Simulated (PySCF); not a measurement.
Geometries of 2 isomers of C5H8O2, from PBE0-D3(BJ)/def2-SVP geometry optimisation, gas phase in PySCF. One conformer each, no zero-point energy, no frequencies.

Question: Which is lower in electronic energy at this level?
A.
```xyz
15
angstrom
C      2.736    0.673   -0.293
C      1.896   -0.188   -0.866
C      0.963   -1.075   -0.106
O     -0.400   -0.760   -0.399
C     -0.962    0.207    0.344
C     -2.362    0.507   -0.107
O     -0.405    0.754    1.258
H      2.779    0.789    0.794
H      3.405    1.299   -0.889
H      1.850   -0.269   -1.959
H      1.136   -0.990    0.977
H      1.081   -2.124   -0.414
H     -3.043    0.404    0.750
H     -2.680   -0.152   -0.923
H     -2.410    1.556   -0.435
```
B.
```xyz
15
angstrom
C      2.285    0.117    0.042
C      1.085   -0.205   -0.437
C     -0.208   -0.095    0.328
C     -0.919   -1.442    0.419
C     -1.085    0.910   -0.395
O     -1.747    0.667   -1.370
O     -1.022    2.130    0.152
H      2.407    0.505    1.059
H      3.189    0.004   -0.562
H      0.987   -0.586   -1.461
H      0.007    0.305    1.330
H     -1.187   -1.797   -0.586
H     -1.845   -1.364    1.007
H     -0.265   -2.186    0.896
H     -1.576    2.705   -0.400
```

Answer: B. That is 2-methyl-3-butenoic acid, `C(=O)(O)[C@H](C=C)C`, 8.9 kcal/mol below the other.

```tsv
SMILES	atoms numbered as above	E (Eh)	relative (kcal/mol)	relative (kJ/mol)	dipole (D)
C=C[C@H](C)C(=O)O	[CH2:1]=[CH:2][C@H:3]([CH3:4])[C:5](=[O:6])[OH:7]	-345.15531	0.0	0.0	1.41
C=CCOC(C)=O	[CH2:1]=[CH:2][CH2:3][O:4][C:5]([CH3:6])=[O:7]	-345.14112	8.9	37.3	1.55
```

As drawn, the lower has an O–H bond, which the higher lacks.

Time and hardware: of two timed runs behind this (PBE0-D3(BJ)/def2-SVP geometry optimisation; inputs of 15 atoms), the shorter needed 65 s of wall time and the longer 68 s, on one thread (processor not recorded).
